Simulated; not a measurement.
**Nudged elastic band run: C₄H₈BFS**

input.yaml

```yaml
crystal:
  periodic: [false, false, false]
  atoms:
    - { symbol: B, position_ang: [0.368917, -2.581768, -0.993009] }
    - { symbol: C, position_ang: [-0.520952, -1.672849, -0.17861] }
    - { symbol: C, position_ang: [-0.280321, -0.346224, 0.048255] }
    - { symbol: C, position_ang: [0.872247, 0.42544, -0.476747] }
    - { symbol: S, position_ang: [-1.44759, 0.503025, 1.047569] }
    - { symbol: C, position_ang: [-0.773399, 2.167426, 1.152695] }
    - { symbol: F, position_ang: [0.349277, 2.231394, 1.931339] }
    - { symbol: H, position_ang: [0.041242, -3.728319, -1.196987] }
    - { symbol: H, position_ang: [1.422574, -2.200126, -1.456185] }
    - { symbol: H, position_ang: [-1.441816, -2.077194, 0.277635] }
    - { symbol: H, position_ang: [1.354808, 1.01408, 0.325601] }
    - { symbol: H, position_ang: [1.6008, -0.260969, -0.938313] }
    - { symbol: H, position_ang: [0.543819, 1.142723, -1.256427] }
    - { symbol: H, position_ang: [-1.576442, 2.784163, 1.601634] }
    - { symbol: H, position_ang: [-0.535064, 2.548598, 0.140851] }
basis:
  gaussian: { orbitals: "6-31G*" }
hamiltonian:
  xc: lda
neb:
  order_check: false
  images: 9
  f_tol: 0.05
  max_iterations: 60
  final_atoms:
    - { symbol: B, position_ang: [-0.73498233, -2.69021642, -0.39417597] }
    - { symbol: C, position_ang: [0.23498795, -1.58183949, -0.72586024] }
    - { symbol: C, position_ang: [0.16237572, -0.30300868, -0.24819506] }
    - { symbol: C, position_ang: [1.13357465, 0.75634789, -0.6260731] }
    - { symbol: S, position_ang: [-1.12556671, 0.13391839, 0.86873984] }
    - { symbol: C, position_ang: [-0.75348589, 1.85705836, 1.22138446] }
    - { symbol: F, position_ang: [0.36862315, 2.01722299, 1.99248414] }
    - { symbol: H, position_ang: [-1.64702172, -2.49135183, 0.38178159] }
    - { symbol: H, position_ang: [1.08554827, -1.75512731, -1.40658176] }
    - { symbol: H, position_ang: [-0.62754095, -3.78762965, -0.88973109] }
    - { symbol: H, position_ang: [0.660756, 1.51200912, -1.28706361] }
    - { symbol: H, position_ang: [1.50880798, 1.29720874, 0.26285485] }
    - { symbol: H, position_ang: [1.98016623, 0.31425994, -1.1785239] }
    - { symbol: H, position_ang: [-1.63719426, 2.23432176, 1.77258278] }
    - { symbol: H, position_ang: [-0.63094809, 2.43622617, 0.28567808] }
  initial_path:
    images:
      - { positions_ang: [[0.368917, -2.581768, -0.993009], [-0.520952, -1.672849, -0.17861], [-0.280321, -0.346224, 0.048255], [0.872247, 0.42544, -0.476747], [-1.44759, 0.503025, 1.047569], [-0.773399, 2.167426, 1.152695], [0.349277, 2.231394, 1.931339], [0.041242, -3.728319, -1.196987], [1.422574, -2.200126, -1.456185], [-1.441816, -2.077194, 0.277635], [1.354808, 1.01408, 0.325601], [1.6008, -0.260969, -0.938313], [0.543819, 1.142723, -1.256427], [-1.576442, 2.784163, 1.601634], [-0.535064, 2.548598, 0.140851]] }
      - { positions_ang: [[0.23075167, -2.49781949, -1.01575662], [-0.51746339, -1.57737579, -0.11331155], [-0.16853258, -0.30748447, 0.12066572], [1.0053797, 0.390503, -0.47558324], [-1.15386869, 0.56035346, 1.21914456], [-0.83461325, 2.1353201, 1.1415036], [-0.0171163, 2.37057043, 1.94986707], [-0.18647007, -3.58027701, -1.21366151], [1.23406789, -2.14542566, -1.54184529], [-1.26722902, -2.18997979, 0.26997732], [1.48163392, 1.03478791, 0.2568492], [1.72150743, -0.3271641, -0.85695015], [0.64311923, 1.02226018, -1.30250785], [-1.65841456, 2.52298722, 1.42026055], [-0.53465198, 2.53814401, 0.17064917]] }
      - { positions_ang: [[0.09258633, -2.41387097, -1.03850423], [-0.51397478, -1.48190258, -0.04801309], [-0.05674416, -0.26874494, 0.19307645], [1.13851241, 0.355566, -0.47441947], [-0.86014737, 0.61768191, 1.39072012], [-0.8958275, 2.1032142, 1.1303122], [-0.38350961, 2.50974685, 1.96839514], [-0.41418215, -3.43223503, -1.23033602], [1.04556179, -2.09072532, -1.62750558], [-1.09264203, -2.30276558, 0.26231964], [1.60845984, 1.05549583, 0.18809739], [1.84221487, -0.3933592, -0.7755873], [0.74241947, 0.90179736, -1.3485887], [-1.74038713, 2.26181145, 1.2388871], [-0.53423996, 2.52769001, 0.20044734]] }
      - { positions_ang: [[-0.045579, -2.32992246, -1.06125185], [-0.51048617, -1.38642936, 0.01728536], [0.05504425, -0.23000541, 0.26548717], [1.27164511, 0.320629, -0.47325571], [-0.56642606, 0.67501037, 1.56229569], [-0.95704175, 2.07110831, 1.1191208], [-0.74990291, 2.64892328, 1.98692321], [-0.64189422, -3.28419304, -1.24701053], [0.85705568, -2.03602497, -1.71316587], [-0.91805505, -2.41555138, 0.25466197], [1.73528575, 1.07620374, 0.11934559], [1.9629223, -0.4595543, -0.69422445], [0.8417197, 0.78133453, -1.39466955], [-1.82235969, 2.00063567, 1.05751365], [-0.53382794, 2.51723602, 0.23024551]] }
      - { positions_ang: [[-0.18374433, -2.24597394, -1.08399946], [-0.50699756, -1.29095615, 0.08258381], [0.16683267, -0.19126588, 0.3378979], [1.40477782, 0.285692, -0.47209194], [-0.27270475, 0.73233883, 1.73387125], [-1.018256, 2.03900241, 1.10792941], [-1.11629621, 2.78809971, 2.00545128], [-0.8696063, -3.13615106, -1.26368504], [0.66854958, -1.98132463, -1.79882616], [-0.74346807, -2.52833717, 0.24700429], [1.86211167, 1.09691166, 0.05059379], [2.08362973, -0.52574941, -0.6128616], [0.94101993, 0.66087171, -1.4407504], [-1.90433226, 1.73945989, 0.8761402], [-0.53341593, 2.50678203, 0.26004368]] }
      - { positions_ang: [[-0.32190967, -2.16202543, -1.10674708], [-0.50350895, -1.19548294, 0.14788226], [0.27862109, -0.15252634, 0.41030862], [1.53791052, 0.250755, -0.47092818], [0.02101657, 0.78966728, 1.90544681], [-1.07947024, 2.00689651, 1.09673801], [-1.48268951, 2.92727613, 2.02397935], [-1.09731837, -2.98810907, -1.28035955], [0.48004347, -1.92662429, -1.88448645], [-0.56888109, -2.64112296, 0.23934661], [1.98893759, 1.11761957, -0.01815801], [2.20433717, -0.59194451, -0.53149875], [1.04032016, 0.54040889, -1.48683125], [-1.98630482, 1.47828412, 0.69476675], [-0.53300391, 2.49632804, 0.28984185]] }
      - { positions_ang: [[-0.4045242, -2.26766363, -0.96423285], [-0.35580957, -1.27275425, -0.02686624], [0.25537202, -0.18262281, 0.27860789], [1.45704335, 0.35187358, -0.50195716], [-0.20830009, 0.6585175, 1.69810542], [-1.01427337, 1.97692888, 1.1216673], [-1.11242698, 2.7452655, 2.0176803], [-1.20725904, -2.88875762, -0.94793132], [0.60114443, -1.89232489, -1.78890552], [-0.58061306, -2.8704243, 0.01353107], [1.72330127, 1.19649748, -0.27193913], [2.06523133, -0.21411386, -0.37262803], [1.22828938, 0.4951791, -1.42516978], [-1.91648271, 1.62949165, 0.91032996], [-0.55259274, 2.48430766, 0.28900909]] }
      - { positions_ang: [[-0.48713873, -2.37330182, -0.82171863], [-0.20811019, -1.35002556, -0.20161474], [0.23212294, -0.21271928, 0.14690715], [1.37617617, 0.45299216, -0.53298615], [-0.43761674, 0.52736773, 1.49076402], [-0.9490765, 1.94696125, 1.14659659], [-0.74216445, 2.56325487, 2.01138126], [-1.31719971, -2.78940618, -0.61550309], [0.72224539, -1.8580255, -1.69332458], [-0.59234503, -3.09972564, -0.21228447], [1.45766495, 1.27537539, -0.52572025], [1.92612549, 0.16371679, -0.21375731], [1.41625859, 0.44994931, -1.36350831], [-1.8466606, 1.78069918, 1.12589316], [-0.57218158, 2.47228729, 0.28817634]] }
      - { positions_ang: [[-0.56975326, -2.47894002, -0.67920441], [-0.06041081, -1.42729687, -0.37636324], [0.20887387, -0.24281575, 0.01520641], [1.295309, 0.55411074, -0.56401513], [-0.6669334, 0.39621795, 1.28342263], [-0.88387963, 1.91699362, 1.17152588], [-0.37190191, 2.38124424, 2.00508222], [-1.42714038, -2.69005473, -0.28307487], [0.84334635, -1.8237261, -1.59774364], [-0.60407701, -3.32902697, -0.43810001], [1.19202863, 1.3542533, -0.77950137], [1.78701965, 0.54154744, -0.05488659], [1.6042278, 0.40471952, -1.30184684], [-1.77683849, 1.93190671, 1.34145637], [-0.59177041, 2.46026692, 0.28734359]] }
      - { positions_ang: [[-0.6523678, -2.58457822, -0.53669019], [0.08728857, -1.50456818, -0.55111174], [0.1856248, -0.27291221, -0.11649432], [1.21444183, 0.65522932, -0.59504411], [-0.89625006, 0.26506817, 1.07608123], [-0.81868276, 1.88702599, 1.19645517], [-0.00163938, 2.19923361, 1.99878318], [-1.53708105, -2.59070328, 0.04935336], [0.96444731, -1.7894267, -1.5021627], [-0.61580898, -3.55832831, -0.66391555], [0.92639231, 1.43313121, -1.03328249], [1.64791382, 0.91937809, 0.10398413], [1.79219701, 0.35948973, -1.24018537], [-1.70701638, 2.08311424, 1.55701957], [-0.61135925, 2.44824654, 0.28651083]] }
      - { positions_ang: [[-0.73498233, -2.69021642, -0.39417597], [0.23498795, -1.58183949, -0.72586024], [0.16237572, -0.30300868, -0.24819506], [1.13357465, 0.75634789, -0.6260731], [-1.12556671, 0.13391839, 0.86873984], [-0.75348589, 1.85705836, 1.22138446], [0.36862315, 2.01722299, 1.99248414], [-1.64702172, -2.49135183, 0.38178159], [1.08554827, -1.75512731, -1.40658176], [-0.62754095, -3.78762965, -0.88973109], [0.660756, 1.51200912, -1.28706361], [1.50880798, 1.29720874, 0.26285485], [1.98016623, 0.31425994, -1.1785239], [-1.63719426, 2.23432176, 1.77258278], [-0.63094809, 2.43622617, 0.28567808]] }
```

Run as:

```bash
$ dft run input.yaml --threads 2 --pin off --max-ram 3072MiB --backend cpu --events-out ev --progress --plain --runs-dir out
```

Output, in part (warnings, iteration lines, the closing report on the highest movable image, with atoms numbered from 0):

```
NEB end point (image 0): max|allowed force component| = 9.035e-3 eV/Å (the criterion of neb.relax_end_points is 1.000e-2)
NEB end point (image 10): max|allowed force component| = 4.916e-3 eV/Å (the criterion of neb.relax_end_points is 1.000e-2)
NEB iter   1: max|band force component| = 3.975e1 eV/Å  barrier→ = 26.7363 eV  barrier← = 26.6688 eV  Δτ_max = 0.2000 Å  (482 SCF iters)
NEB iter   2: max|band force component| = 1.335e1 eV/Å  barrier→ = 10.5869 eV  barrier← = 10.5195 eV  Δτ_max = 0.2000 Å  (334 SCF iters)
NEB iter   3: max|band force component| = 5.126e0 eV/Å  barrier→ = 5.3791 eV  barrier← = 5.3117 eV  Δτ_max = 0.2000 Å  (318 SCF iters)
NEB iter   4: max|band force component| = 3.190e0 eV/Å  barrier→ = 2.9830 eV  barrier← = 2.9156 eV  Δτ_max = 0.2000 Å  (329 SCF iters)
NEB iter   5: max|band force component| = 2.433e0 eV/Å  barrier→ = 2.7539 eV  barrier← = 2.6865 eV  Δτ_max = 0.2000 Å  (312 SCF iters)
NEB iter   6: max|band force component| = 1.672e0 eV/Å  barrier→ = 2.8493 eV  barrier← = 2.7819 eV  Δτ_max = 0.1997 Å  (289 SCF iters)
NEB iter   7: max|band force component| = 1.202e0 eV/Å  barrier→ = 2.5247 eV  barrier← = 2.4573 eV  Δτ_max = 0.2000 Å  (284 SCF iters)
NEB iter   8: max|band force component| = 2.033e0 eV/Å  barrier→ = 2.4574 eV  barrier← = 2.3900 eV  Δτ_max = 0.1003 Å  (288 SCF iters)
NEB iter   9: max|band force component| = 7.553e-1 eV/Å  barrier→ = 2.2081 eV  barrier← = 2.1407 eV  Δτ_max = 0.1995 Å  (280 SCF iters)
NEB iter  10: max|band force component| = 7.805e-1 eV/Å  barrier→ = 1.9345 eV  barrier← = 1.8671 eV  Δτ_max = 0.1016 Å  (283 SCF iters)
NEB iter  11: max|band force component| = 7.708e-1 eV/Å  barrier→ = 1.7779 eV  barrier← = 1.7105 eV  Δτ_max = 0.1011 Å  (279 SCF iters)
NEB iter  12: max|band force component| = 9.429e-1 eV/Å  barrier→ = 1.6901 eV  barrier← = 1.6227 eV  Δτ_max = 0.0503 Å  (279 SCF iters)
NEB iter  13: max|band force component| = 6.203e-1 eV/Å  barrier→ = 1.7102 eV  barrier← = 1.6428 eV  CI = image 6  Δτ_max = 0.1008 Å  (286 SCF iters)
NEB iter  14: max|band force component| = 5.377e-1 eV/Å  barrier→ = 1.7497 eV  barrier← = 1.6823 eV  CI = image 6  Δτ_max = 0.1007 Å  (280 SCF iters)
NEB iter  15: max|band force component| = 4.978e-1 eV/Å  barrier→ = 1.7674 eV  barrier← = 1.6999 eV  CI = image 6  Δτ_max = 0.1005 Å  (283 SCF iters)
NEB iter  16: max|band force component| = 4.977e-1 eV/Å  barrier→ = 1.7811 eV  barrier← = 1.7137 eV  CI = image 6  Δτ_max = 0.1989 Å  (280 SCF iters)
NEB iter  17: max|band force component| = 6.734e-1 eV/Å  barrier→ = 1.8149 eV  barrier← = 1.7475 eV  CI = image 6  Δτ_max = 0.2000 Å  (286 SCF iters)
NEB iter  18: max|band force component| = 6.683e-1 eV/Å  barrier→ = 1.8155 eV  barrier← = 1.7481 eV  CI = image 6  Δτ_max = 0.2000 Å  (277 SCF iters)
NEB iter  19: max|band force component| = 6.146e-1 eV/Å  barrier→ = 1.7961 eV  barrier← = 1.7287 eV  CI = image 6  Δτ_max = 0.2000 Å  (279 SCF iters)
NEB iter  20: max|band force component| = 7.296e-1 eV/Å  barrier→ = 1.7718 eV  barrier← = 1.7044 eV  CI = image 6  Δτ_max = 0.1002 Å  (282 SCF iters)
NEB iter  21: max|band force component| = 7.083e-1 eV/Å  barrier→ = 1.7621 eV  barrier← = 1.6947 eV  CI = image 6  Δτ_max = 0.1002 Å  (281 SCF iters)
NEB iter  22: max|band force component| = 5.588e-1 eV/Å  barrier→ = 1.7510 eV  barrier← = 1.6836 eV  CI = image 6  Δτ_max = 0.2000 Å  (281 SCF iters)
NEB iter  23: max|band force component| = 1.060e0 eV/Å  barrier→ = 1.7824 eV  barrier← = 1.7150 eV  CI = image 6  Δτ_max = 0.1002 Å  (283 SCF iters)
NEB iter  24: max|band force component| = 8.722e-1 eV/Å  barrier→ = 1.7687 eV  barrier← = 1.7013 eV  CI = image 6  Δτ_max = 0.1989 Å  (286 SCF iters)
NEB iter  25: max|band force component| = 5.321e-1 eV/Å  barrier→ = 1.7036 eV  barrier← = 1.6362 eV  CI = image 6  Δτ_max = 0.1552 Å  (285 SCF iters)
NEB iter  26: max|band force component| = 2.797e-1 eV/Å  barrier→ = 1.7097 eV  barrier← = 1.6423 eV  CI = image 6  Δτ_max = 0.2000 Å  (291 SCF iters)
NEB iter  27: max|band force component| = 3.848e-1 eV/Å  barrier→ = 1.7043 eV  barrier← = 1.6369 eV  CI = image 6  Δτ_max = 0.1007 Å  (291 SCF iters)
NEB iter  28: max|band force component| = 3.311e-1 eV/Å  barrier→ = 1.7016 eV  barrier← = 1.6341 eV  CI = image 6  Δτ_max = 0.1006 Å  (286 SCF iters)
NEB iter  29: max|band force component| = 3.053e-1 eV/Å  barrier→ = 1.6987 eV  barrier← = 1.6313 eV  CI = image 6  Δτ_max = 0.1004 Å  (287 SCF iters)
NEB iter  30: max|band force component| = 5.634e-1 eV/Å  barrier→ = 1.6961 eV  barrier← = 1.6286 eV  CI = image 6  Δτ_max = 0.0501 Å  (282 SCF iters)
NEB iter  31: max|band force component| = 3.805e-1 eV/Å  barrier→ = 1.6954 eV  barrier← = 1.6280 eV  CI = image 6  Δτ_max = 0.0995 Å  (292 SCF iters)
NEB iter  32: max|band force component| = 2.405e-1 eV/Å  barrier→ = 1.6946 eV  barrier← = 1.6272 eV  CI = image 6  Δτ_max = 0.2000 Å  (289 SCF iters)
NEB iter  33: max|band force component| = 2.999e-1 eV/Å  barrier→ = 1.6943 eV  barrier← = 1.6268 eV  CI = image 6  Δτ_max = 0.1978 Å  (304 SCF iters)
NEB iter  34: max|band force component| = 2.188e-1 eV/Å  barrier→ = 1.6941 eV  barrier← = 1.6266 eV  CI = image 6  Δτ_max = 0.1966 Å  (293 SCF iters)
NEB iter  35: max|band force component| = 3.657e-1 eV/Å  barrier→ = 1.6939 eV  barrier← = 1.6265 eV  CI = image 6  Δτ_max = 0.1004 Å  (290 SCF iters)
NEB iter  36: max|band force component| = 2.613e-1 eV/Å  barrier→ = 1.6939 eV  barrier← = 1.6265 eV  CI = image 6  Δτ_max = 0.1005 Å  (296 SCF iters)
NEB iter  37: max|band force component| = 3.756e-1 eV/Å  barrier→ = 1.6939 eV  barrier← = 1.6265 eV  CI = image 6  Δτ_max = 0.0500 Å  (284 SCF iters)
NEB iter  38: max|band force component| = 5.423e-1 eV/Å  barrier→ = 1.6939 eV  barrier← = 1.6265 eV  CI = image 6  Δτ_max = 0.0501 Å  (284 SCF iters)
NEB iter  39: max|band force component| = 8.621e-1 eV/Å  barrier→ = 1.6939 eV  barrier← = 1.6265 eV  CI = image 6  Δτ_max = 0.1004 Å  (246 SCF iters)
NEB iter  40: max|band force component| = 1.207e0 eV/Å  barrier→ = 1.6939 eV  barrier← = 1.6265 eV  CI = image 6  Δτ_max = 0.1991 Å  (247 SCF iters)
NEB iter  41: max|band force component| = 6.301e-1 eV/Å  barrier→ = 1.6939 eV  barrier← = 1.6265 eV  CI = image 6  Δτ_max = 0.1988 Å  (252 SCF iters)
NEB iter  42: max|band force component| = 4.121e-1 eV/Å  barrier→ = 1.6939 eV  barrier← = 1.6265 eV  CI = image 6  Δτ_max = 0.2000 Å  (246 SCF iters)
NEB iter  43: max|band force component| = 2.157e-1 eV/Å  barrier→ = 1.6939 eV  barrier← = 1.6265 eV  CI = image 6  Δτ_max = 0.2000 Å  (223 SCF iters)
NEB iter  44: max|band force component| = 1.932e-1 eV/Å  barrier→ = 1.6939 eV  barrier← = 1.6265 eV  CI = image 6  Δτ_max = 0.0988 Å  (219 SCF iters)
NEB iter  45: max|band force component| = 1.508e-1 eV/Å  barrier→ = 1.6939 eV  barrier← = 1.6265 eV  CI = image 6  Δτ_max = 0.0491 Å  (221 SCF iters)
NEB iter  46: max|band force component| = 1.604e-1 eV/Å  barrier→ = 1.6939 eV  barrier← = 1.6265 eV  CI = image 6  Δτ_max = 0.0207 Å  (222 SCF iters)
NEB iter  47: max|band force component| = 4.006e-2 eV/Å  barrier→ = 1.6939 eV  barrier← = 1.6265 eV  CI = image 6  Δτ_max = 0.0000 Å  (579 SCF iters)
Total energy: -18400.89542628 eV, -676.2204343409 hartree
Atom 0 at    -0.673842    -2.304946    -0.969498 Å, force     0.000669    -0.000435    -0.000508 eV/Å
Atom 1 at     0.019431    -1.120199    -0.451590 Å, force    -0.000598     0.000277     0.000986 eV/Å
Atom 2 at     0.626307    -0.097861     0.089365 Å, force     0.000631     0.000106    -0.000811 eV/Å
Atom 3 at     1.729281     0.765253    -0.401373 Å, force    -0.000050     0.000035     0.000195 eV/Å
Atom 4 at    -0.150145     0.208565     1.665993 Å, force    -0.000119    -0.000138    -0.000078 eV/Å
Atom 5 at    -1.158462     1.629134     1.196613 Å, force    -0.000101    -0.000097     0.000037 eV/Å
Atom 6 at    -0.390639     2.721295     0.901818 Å, force     0.000068     0.000078    -0.000026 eV/Å
Atom 7 at    -1.601020    -2.130367    -1.731554 Å, force    -0.000044     0.000090    -0.000002 eV/Å
Atom 8 at     0.156765    -3.168296    -1.241075 Å, force    -0.000353     0.000114     0.000062 eV/Å
Atom 9 at    -1.028490    -2.754652     0.137312 Å, force    -0.000104    -0.000064     0.000141 eV/Å
Atom 10 at     1.384408     1.816066    -0.414440 Å, force     0.000001     0.000003    -0.000006 eV/Å
Atom 11 at     2.594906     0.705768     0.285265 Å, force    -0.000005     0.000021    -0.000011 eV/Å
Atom 12 at     2.053391     0.469282    -1.414131 Å, force    -0.000008     0.000008     0.000002 eV/Å
Atom 13 at    -1.814340     1.849898     2.063684 Å, force     0.000010    -0.000006     0.000007 eV/Å
Atom 14 at    -1.769452     1.360460     0.312914 Å, force     0.000003     0.000009     0.000012 eV/Å
Dipole moment:     0.090204     0.509094     0.209026 e Å
```

The forces met the threshold. The profile has 3 maxima (images 1, 6, 9) with wells between them (images 2, 8): this band takes more than one step, which may be the mechanism or a detour left from its start path. Neighbouring images differ by up to 1.4 eV, so the band resolves the path poorly. A vibrational analysis at the climbing image gives one clearly imaginary mode, 297i cm⁻¹: a first-order saddle point. The orbitals stay closed-shell, which can raise the energy where a bond breaks towards radicals; this wasn't checked here.

Final band (atoms are numbered from 1 in the order of the input):

| image | path coordinate (Å) | energy (kcal/mol) | B1–H9 (Å) | C2–H10 (Å) | B1–H10 (Å) |
| --- | --- | --- | --- | --- | --- |
| 0 | 0.00 | 0.0 | 1.21 | 1.10 | 2.27 |
| 1 | 1.60 | 2.4 | 1.21 | 1.10 | 2.28 |
| 2 | 3.20 | 1.1 | 1.21 | 1.10 | 2.27 |
| 3 | 4.79 | 1.9 | 1.21 | 1.10 | 2.27 |
| 4 | 6.39 | 5.9 | 1.21 | 1.10 | 2.27 |
| 5 | 7.99 | 15.9 | 1.21 | 1.12 | 2.03 |
| 6 | 9.59 | 39.1 | 1.23 | 2.03 | 1.25 |
| 7 | 12.02 | 5.8 | 2.25 | 2.38 | 1.20 |
| 8 | 14.46 | 2.8 | 2.45 | 2.46 | 1.21 |
| 9 | 16.90 | 3.7 | 2.29 | 2.38 | 1.21 |
| 10 | 19.33 | 1.6 | 2.28 | 2.37 | 1.21 |

Time of the run: 11 min on 2 threads of AMD EPYC 7B13 (Zen 3) (shared host), peak memory 0.19 GiB.
